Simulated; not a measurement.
Q: All-electron atom: Db III in [Rn] 5f14 6d2 7s1. Method: Dirac Kohn-Sham, revPBE, spin-unpolarised, spherical densities, finite nucleus; open shells fill j = l - 1/2 first; Fermi nuclear charge, rms radius 5.96 fm (estimated from 0.836 A^(1/3) + 0.57 fm); computed with a radial shooting solver on a logarithmic mesh with Libxc functionals.

Spin-orbit splittings of the eigenvalues, e(l+1/2) - e(l-1/2), with zeta = 2 splitting/(2l+1) and mean radii in bohr:

shell  occ.  splitting (eV)  zeta (eV)  <r> j=l-1/2  <r> j=l+1/2
2p        6            7571       5047      0.03592      0.04810
3p        6               ?          ?       0.1111       0.1328
3d       10           331.9      132.8       0.1136       0.1197
4p        6           500.1      333.4       0.2531       0.2937
4d       10           85.91      34.36       0.2861       0.2974
4f       14           24.53      7.009       0.2781       0.2834
5p        6           135.0      90.03       0.5285       0.6119
5d       10           19.68      7.872       0.6599       0.6872
5f       14           3.335     0.9528       0.8870       0.9131
6p        6           22.78      15.18        1.219        1.478
6d        2           1.480     0.5921        2.102        2.233

Estimate the 3p splitting.

A: 1803 eV (zeta = 1202 eV).

Cost: the run behind this took 0.2 s of wall time on one thread (processor not recorded).
